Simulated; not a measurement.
`CS[SiH2][SeH]` + `N=C(O)Cl` → `COC(=N)Cl` + `S[SiH2][SeH]`  (substitution at a C–S bond)

Calculated with an electronic-structure code (gas phase, PBE0-D4/def2-TZVP geometries, no zero-point term in ΔE). CCSD(T)/CBS is the MP2 limit (def2-TZVPP, def2-QZVPP) plus CCSD(T) − MP2 in def2-TZVPP, frozen cores. DFT in def2-TZVPP. B3LYP here is the variant with VWN-RPA as its local correlation; programs differ in this. For Se outer-core shells are correlated without core-valence functions, which leaves a few kJ/mol of doubt a bond. Scalar relativity is left out up to krypton. Each species was taken in one conformer, which may not be the lowest.

```tsv
level	ΔE (kJ/mol)
PBE-D4	56.0
r2SCAN-D4	53.3
ωB97X-V	47.9
r2SCAN	52.9
B3LYP	47.0
MP2/def2-TZVPP	53.6
CCSD(T)/def2-TZVPP	47.4
CCSD/CBS(def2)	50.7
```

Question: What does CCSD(T)/CBS give? (Best estimate.)

Answer: Computed: +52.0 kJ/mol. The listed levels differ from it by 4.0, 1.3, -4.1, 0.9, -5.0, 1.6, -4.6, -1.3 kJ/mol.

Largest T1 diagnostic among the species: 0.013.

The D4 term adds +3.4 kJ/mol with B3LYP and +1.8 kJ/mol with PBE0; it sums over pairs of atoms, weighted by their polarisabilities, and B3LYP, whose exchange is more repulsive, gets the larger term. In def2-TZVPP, CCSD(T) changes the Hartree–Fock value by +7.2 kJ/mol (the triples alone add +1.3 kJ/mol) and MP2 changes it by +13.4 kJ/mol.

CCSD(T)/CBS has its own doubt, a few kJ/mol and more with outer-core shells, so smaller differences from it don't rank the levels.

Wall times of runs on species here (6 to 10 atoms): PBE-D4/def2-TZVPP single point (4 runs), 1.8 to 4.8 s each; r2SCAN-D4/def2-TZVPP single point (4 runs), 3.7 to 9 s each; PBE0-D4/def2-TZVP relaxation (4 runs), 20 to 89 s each; CCSD(T)/def2-TZVPP single point (4 runs), 30 s to 3.5 min each. They ran on 2 to 4 threads of Arm Neoverse V1. The hosts were shared, so the times are rough. The program was a development build.
